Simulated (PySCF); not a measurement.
## Substituent chemical shifts

Parent skeleton `[CH3:1][CH2:2][NH:3][SiH2:4][CH2:5][CH3:6]`; one hydrogen on atom 5 is replaced by X. Hydrogens on one atom are averaged.

[PySCF 2.14.0 with density-fitted response routines: shieldings: GIAO PBE0/pcSseg-1; structure optimised with GFN2-xTB; rapidly exchanging positions averaged; one conformer; in vacuum; relativity neglected]

References, each an isolated molecule treated in the same way: TMS for ¹³C (σref 186.93) and ²⁹Si (σref 349.16) and ¹H (σref 31.72); ¹⁵N (σref 267.73) vs NH3.

Parent (X = H): C1 22.1, C2 42.9, N3 36.9, Si4 -30.3, C5 7.1, C6 9.1, H(C1) 1.09, H(C2) 2.94, H(Si4) 4.74 ppm. Effects are Δδ = δ(X) − δ(H), positive for deshielding.

Known members:
```json
{"X": "CH2F", "C1": "+0.8", "C2": "+1.2", "N3": "+3.0", "Si4": "+0.5", "C5": "+18.1", "C6": "+6.4", "H(C1)": "+0.02", "H(C2)": "+0.07", "H(Si4)": "-0.05"}
```

Four more derivatives gave (Δδ, ppm):
```tsv
compound	C1	C2	N3	Si4	C5	C6	H(C1)	H(C2)	H(Si4)
1	-0.1	-1.9	-0.8	-9.8	+25.8	+5.8	+0.01	-0.01	-0.16
2	-0.1	-0.9	+3.7	+11.6	+46.8	+10.7	+0.07	-0.10	-0.20
3	+0.0	-0.4	-4.3	+10.6	+34.1	+3.1	+0.08	-0.10	+0.08
4	-0.2	-1.5	-6.8	-9.8	+42.4	-3.2	-0.01	+0.00	-0.05
```

Their substituents are C(S)CH3, CHO, NMe2, isopropenyl. Which is which?

Results:

1: X = isopropenyl (C=C(C)[C@@H](C)[SiH2]NCC); 2: X = C(S)CH3 (CCN[SiH2][C@H](C)C(C)=S); 3: X = CHO (CCN[SiH2][C@H](C)C=O); 4: X = NMe2 (CCN[SiH2][C@@H](C)N(C)C).

Experimental scales use liquid or dissolved standards, which lie at an offset from isolated NH3 (liquid NH3: subtract about 20 ppm).

Run times: 6 timed runs behind this (PBE0/pcSseg-1 NMR shielding; inputs of 19 to 27 atoms) needed 17 s to 2.1 min of wall time each (median 64 s), on one thread of Arm Neoverse N1 or Intel Xeon 6975P-C. The hosts were shared with other jobs.
